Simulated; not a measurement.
AlH2(OiPr) (C3H9AlO) was relaxed with r2SCAN-D4 (def2-SVP) in these states: charge +1 doublet, neutral singlet. The geometries follow in no particular order.

A:

Cartesian coordinates in Å:
```
Al -2.3553 0.2729 -0.1480
H -3.5677 1.2265 0.2010
H -2.5182 -1.1233 -0.8928
O -0.8267 0.8381 0.3396
C 0.5333 0.4652 0.3130
C 1.0277 0.3561 -1.1249
C 0.7497 -0.8253 1.0948
H 1.0984 1.2751 0.8152
H 0.5042 -0.4618 -1.6497
H 2.1090 0.1481 -1.1618
H 0.8392 1.2956 -1.6673
H 0.3652 -0.7209 2.1212
H 0.2221 -1.6629 0.6069
H 1.8192 -1.0834 1.1528
```

B:

```xyz
14

Al   -1.1222    2.4161   -0.3558
H    -0.6624    3.6698    0.4757
H    -2.1770    2.0921   -1.4902
O    -0.2531    0.9591    0.0472
C     0.3690   -0.2287    0.2952
C     1.2533   -0.6921   -0.8537
C    -0.5501   -1.2595    0.9384
H     1.1022    0.0537    1.1284
H     0.6035   -0.9975   -1.6929
H     1.8555   -1.5556   -0.5414
H     1.9252    0.1056   -1.2007
H    -1.0923   -0.8446    1.7998
H    -1.2844   -1.5887    0.1818
H     0.0326   -2.1298    1.2683
```

Question: Judge from the bond lengths which geometry belongs to which state (an estimate).

Answer: A is the neutral singlet (O4–C5 1.411 Å, Al1–O4 1.701 Å, C5–H8 1.108 Å); B is the charge +1 doublet (O4–C5 1.364 Å, Al1–O4 1.744 Å, C5–H8 1.145 Å).

Run times: two timed runs behind this (r2SCAN-D4/def2-SVP relaxation; inputs of 14 atoms) took 43 s of wall time each, on 2 threads of AMD EPYC 7R13. Launch command: `dft run in.yaml --threads 2 --pin off --events-out ev --progress --plain --max-ram 22528MiB --backend cpu`. The hosts were shared, so the times are rough. The program was a development build.
